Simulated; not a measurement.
All-electron atom: the berkelium ion Bk3+ in [Xe] 4f14 5d10 5f8 6s1 6p6 6d1 (not the ground configuration).

Method: Dirac Kohn-Sham, BLYP, spin-unpolarised, spherical densities, finite nucleus; open shells are shared between the two j in proportion to 2j + 1; Fermi nuclear charge, rms radius 5.82 fm (estimated from 0.836 A^(1/3) + 0.57 fm); computed with a radial shooting solver on a logarithmic mesh with Libxc functionals.

Energy parts (Ry):
part                        energy
total                  -64393.4216
kinetic                 81193.0501
electron-nucleus      -168141.4568
Hartree                 23612.8585
exchange-correlation    -1057.8735

Orbitals (lengths in bohr, moments of r in powers of bohr; r(90%) holds 90 % of the orbital's charge):
| orbital | occ. | eigenvalue (Ry) | r(90%) | <1/r> | <r^4> |
|---|---|---|---|---|---|
| 1s1/2 | 2 | -9682.943 | 0.0235 | 135.0 | 1.474e-07 |
| 2s1/2 | 2 | -1847.764 | 0.0827 | 34.58 | 0.00001942 |
| 2p1/2 | 2 | -1787.603 | 0.0712 | 34.61 | 0.00001088 |
| 2p3/2 | 4 | -1420.309 | 0.0857 | 24.24 | 0.00002259 |
| 3s1/2 | 2 | -476.0417 | 0.201 | 12.50 | 0.0006894 |
| 3p1/2 | 2 | -448.0294 | 0.193 | 12.43 | 0.0005772 |
| 3p3/2 | 4 | -362.2315 | 0.220 | 9.678 | 0.0009808 |
| 3d3/2 | 4 | -317.7541 | 0.196 | 9.582 | 0.0006118 |
| 3d5/2 | 6 | -300.8927 | 0.203 | 9.059 | 0.0007096 |
| 4s1/2 | 2 | -126.7088 | 0.421 | 5.367 | 0.01362 |
| 4p1/2 | 2 | -113.7646 | 0.422 | 5.262 | 0.01364 |
| 4p3/2 | 4 | -90.80119 | 0.475 | 4.319 | 0.02191 |
| 4d3/2 | 4 | -70.20784 | 0.478 | 4.144 | 0.02227 |
| 4d5/2 | 6 | -66.06579 | 0.494 | 3.960 | 0.02529 |
| 4f5/2 | 6 | -38.93820 | 0.491 | 3.713 | 0.02460 |
| 4f7/2 | 8 | -37.81125 | 0.499 | 3.644 | 0.02614 |
| 5s1/2 | 2 | -30.60214 | 0.849 | 2.422 | 0.2292 |
| 5p1/2 | 2 | -25.35116 | 0.883 | 2.312 | 0.2677 |
| 5p3/2 | 4 | -19.56130 | 0.997 | 1.954 | 0.4341 |
| 5d3/2 | 4 | -11.83605 | 1.12 | 1.736 | 0.6856 |
| 5d5/2 | 6 | -10.97047 | 1.16 | 1.664 | 0.7897 |
| 5f5/2 | 3.42857 | -2.63919 | 1.77 | 1.174 | 4.489 |
| 5f7/2 | 4.57143 | -2.51922 | 1.82 | 1.144 | 5.031 |
| 6s1/2 | 1 | -6.24625 | 1.85 | 1.029 | 5.176 |
| 6p1/2 | 2 | -4.65153 | 2.07 | 0.9218 | 7.938 |
| 6p3/2 | 4 | -3.66010 | 2.39 | 0.7743 | 14.28 |
| 6d3/2 | 0.4 | -1.87096 | 3.36 | 0.5568 | 53.74 |
| 6d5/2 | 0.6 | -1.78918 | 3.49 | 0.5326 | 62.64 |

The highest occupied level is 6d5/2 at -24.343 eV. Summed over all electrons, <r^2> = 52.89 bohr^2, which gives a Langevin (diamagnetic) susceptibility term of -41.9 x 10^-6 cm^3/mol. The electron density at the nucleus is 9.454e+06 e/bohr^3.

Timing: the run behind this took 0.28 s (wall time) on one thread (processor not recorded).
